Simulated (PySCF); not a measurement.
C2H5FO2Si, SMILES FC1([SiH3])OCO1. Atoms are numbered in the order given.

```xyz
11

F     -1.6575     0.0148     0.0000
C     -0.2896     0.0696     0.0000
Si     0.4292    -1.7198     0.0000
O      0.1789     0.9166    -1.0233
C      0.6653     1.7779     0.0000
O      0.1789     0.9166     1.0233
H      1.9122    -1.6018     0.0000
H     -0.0401    -2.4220    -1.2237
H     -0.0401    -2.4220     1.2237
H      1.7668     1.8612     0.0000
H      0.1929     2.7777     0.0000
```
Charge 0, spin multiplicity 1.

Geometry: B3LYP-D3(BJ)/def2-SVP. The structure was generated by enumeration, and PubChem lists no compound with its InChIKey, so it may never have been made.

Two levels are set side by side: PBE/pcSseg-1 (PySCF) and PBE0/pcSseg-1 (PySCF). GIAO shifts against CFCl3 (¹⁹F), H2O (¹⁷O), TMS (²⁹Si), TMS (¹H), TMS (¹³C) at the same level; non-relativistic, no solvent, atoms listed together averaged. Differences are taken from unrounded values.

```csv
quantity,PBE0,PBE,PBE minus PBE0
δ(¹⁹F) of F1 (ppm),-44.1,-46.6,-2.5
δ(¹³C) of C2 (ppm),144.4,150.1,5.7
δ(²⁹Si) of Si3 (ppm),-71.6,-79.2,-7.7
"δ(¹⁷O) of O4, O6 (ppm)",130.1,145.3,15.2
δ(¹³C) of C5 (ppm),107.5,111.5,4.1
"δ(¹H) of H7, H8, H9 (ppm)",4.22,4.25,0.03
"δ(¹H) of H10, H11 (ppm)",6.45,6.67,0.22
```

Rough cost on one machine, each run with all the roots and properties that it gave: PBE0 against PBE within a factor of 2.
